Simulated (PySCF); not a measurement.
Cl₂Hg, charge -1, doublet, at a GFN2-xTB geometry (such geometries of metal compounds can be far from the true shape) (a state made from the parent by changing its charge; the spin is typed, not shown lowest) (core potentials on Hg).

The PySCF input:
```python
from pyscf import gto, scf, dft

mol = gto.M(
    atom='''
Hg   -0.286636    0.035043   -0.285882
Cl    2.459347    0.350231   -1.063916
Cl   -1.110471   -0.515140    2.409243
''',
    basis='def2-svp',
    ecp={'Hg': 'def2-svp'},
    charge=-1,
    spin=1,
    verbose=3,
)

mf = dft.UKS(mol)
mf.xc = 'wb97x'
mf.kernel()
```

Task: What does this run give for the <S^2>, HOMO energy, Mulliken (on the basis functions themselves) charges in atom order, number of basis functions?

Result: 
```yaml
"<S^2>": 0.762
HOMO energy: -3.80 eV
Mulliken (on the basis functions themselves) charges in atom order: Hg1 0.05, Cl2 -0.53, Cl3 -0.53
number_of_basis_functions: 68
```

These values belong to the state on which the SCF converged, which isn't shown to be the lowest.
